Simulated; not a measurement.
Reactions of C$_{5}$H$_{16}$BNSi (`BN(C(C)C)[SiH](C)C`).

Program: an electronic-structure code. Geometries: PBE0-D4/def2-TZVP. ΔE: electronic, gas phase. CBS: MP2 limit from def2 TZ/QZ plus the TZ coupled-cluster correction, frozen cores. This one scheme is used for every species. DFT in def2-TZVPP. Elements past krypton have def2 core potentials. For Ge, I, Sn, Te outer-core shells are correlated without core-valence functions, which leaves a few kJ/mol of doubt a bond. Scalar relativity is left out up to krypton. Each species was taken in one conformer, which may not be the lowest.

```json
{"reaction": "`BN(C(C)C)[SiH](C)C` + `[NH2][AlH2]` → `C[SiH](C)[NH][AlH2]` + `BNC(C)C`", "CCSD(T)/CBS(def2) (eV)": "-0.19"}
{"reaction": "`BN(C(C)C)[SiH](C)C` + `BN` → `BN[SiH](C)C` + `BNC(C)C`", "CCSD(T)/CBS(def2) (eV)": "?"}
{"reaction": "`BN(C(C)C)[SiH](C)C` + CH₃SH → `CSC(C)C` + `BN[SiH](C)C`", "CCSD(T)/CBS(def2) (eV)": "?"}
{"reaction": "`BN(C(C)C)[SiH](C)C` + `CC(C)[TeH]` → `C[SiH](C)[TeH]` + `BN(C(C)C)C(C)C`", "CCSD(T)/CBS(def2) (eV)": "0.05"}
{"reaction": "`BN(C(C)C)[SiH](C)C` → `BN([SiH2]C)C(C)(C)C`", "CCSD(T)/CBS(def2) (eV)": "0.48"}
{"reaction": "`BN(C(C)C)[SiH](C)C` + `CC(C)I` → `C[SiH](C)I` + `BN(C(C)C)C(C)C`", "CCSD(T)/CBS(def2) (eV)": "-0.28"}
{"reaction": "`BN(C(C)C)[SiH](C)C` + `CC(C)[NH][AlH2]` → `C[SiH](C)[NH][AlH2]` + `BN(C(C)C)C(C)C`", "CCSD(T)/CBS(def2) (eV)": "?"}
{"reaction": "`BN(C(C)C)[SiH](C)C` + PH₃ → `C[SiH](C)P` + `BNC(C)C`", "CCSD(T)/CBS(def2) (eV)": "0.20"}
{"reaction": "`BN(C(C)C)[SiH](C)C` + `[SnH4]` → `C[SiH](C)[SnH3]` + `BNC(C)C`", "CCSD(T)/CBS(def2) (eV)": "0.13"}
{"reaction": "`BN(C(C)C)[SiH](C)C` + `CC[NH][GeH3]` → `CC[N]([GeH3])[SiH](C)C` + `BNC(C)C`", "CCSD(T)/CBS(def2) (eV)": "-0.23"}
```

Q: Fill in the missing values. (Estimate.)

A: The calculation gave: `BN(C(C)C)[SiH](C)C` + `BN` → `BN[SiH](C)C` + `BNC(C)C`: -0.07 eV; `BN(C(C)C)[SiH](C)C` + CH₃SH → `CSC(C)C` + `BN[SiH](C)C`: -0.24 eV; `BN(C(C)C)[SiH](C)C` + `CC(C)[NH][AlH2]` → `C[SiH](C)[NH][AlH2]` + `BN(C(C)C)C(C)C`: -0.25 eV.

Largest T1 diagnostic: 0.013, for `[SnH4]`.

Wall times of runs on species here (4 to 24 atoms): PBE0-D4/def2-TZVPP single point (21 runs), 0.35 to 24 s each on 2 to 5 threads, plus one NVIDIA H100 GPU for 5 of the runs; PBE0-D4/def2-TZVP vibrational analysis (15 runs), 7.5 s to 4.4 min each on 2 to 4 threads, plus one NVIDIA H100 GPU for one of the runs. They ran on various AMD EPYC, Arm Neoverse and Intel Xeon processors (where recorded). Some hosts and some GPUs were shared, and the program was a development build.
